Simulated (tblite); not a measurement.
Species: C3H4F3P.
Bonds: C1–P2, P2–C3, C3–F4, C3–C5 (double), C5–F6, C5–F7. Hydrogens: H8, H9, H10 on C1; H11 on P2.

The geometry is computed with GFN2-xTB (gas phase).

List the bond lengths, angles and torsions at this level.

```json
{"bond": "C1–P2", "length (Å)": "1.851", "order": "single"}
{"bond": "P2–C3", "length (Å)": "1.835", "order": "single"}
{"bond": "C3–F4", "length (Å)": "1.348", "order": "single"}
{"bond": "C3=C5", "length (Å)": "1.328", "order": "double"}
{"bond": "C5–F6", "length (Å)": "1.325", "order": "single"}
{"bond": "C5–F7", "length (Å)": "1.330", "order": "single"}
{"bond": "C1–H8, C1–H9, C1–H10", "length (Å)": "1.089", "order": "single"}
{"bond": "P2–H11", "length (Å)": "1.397", "order": "single"}
```

Bonds in one row agree within 0.01 Å and their mean is given. Orders are formal, as drawn. A selection of angles:
```json
{"angle": "P2–C1–H8", "degrees": "111.7"}
{"angle": "P2–C1–H9", "degrees": "108.7"}
{"angle": "P2–C1–H10", "degrees": "108.4"}
{"angle": "H8–C1–H9", "degrees": "109.7"}
{"angle": "C1–P2–C3", "degrees": "96.8"}
{"angle": "C1–P2–H11", "degrees": "97.2"}
{"angle": "C3–P2–H11", "degrees": "93.5"}
{"angle": "P2–C3–F4", "degrees": "114.1"}
{"angle": "P2–C3–C5", "degrees": "126.9"}
{"angle": "F4–C3–C5", "degrees": "118.7"}
{"angle": "C3–C5–F6", "degrees": "126.9"}
{"angle": "C3–C5–F7", "degrees": "122.4"}
{"angle": "F6–C5–F7", "degrees": "110.7"}
```

Dihedral angles: C1–P2–C3–F4 63° (synclinal); P2–C3–C5–F6 -175° (antiperiplanar). The mirror-image conformer, all signs reversed, is as good.

The 3 C–F bonds span 1.325 Å (C5–F6, drawn single) to 1.348 Å (C3–F4, drawn single), a spread of 0.023 Å. Of the pairs four or more bonds apart, F7···H11 is among the closest relative to their van der Waals radii: 2.53 Å, 95 % of the sum of Bondi's values. P2 (phosphine phosphorus) is pyramidal (angles 97.2°, 96.8° and 93.5°, sum 287.5°, 0.85 Å off the plane of its three neighbours).

Point group: C1 (no symmetry element, even within 0.4 Å). Its GFN2-xTB frequencies are all real (lowest 40 cm⁻¹). The numbers are those of one conformer.

On an Arm Neoverse V1 with one thread (shared host), this took 0.28 s. That covers the optimisation of the geometry.
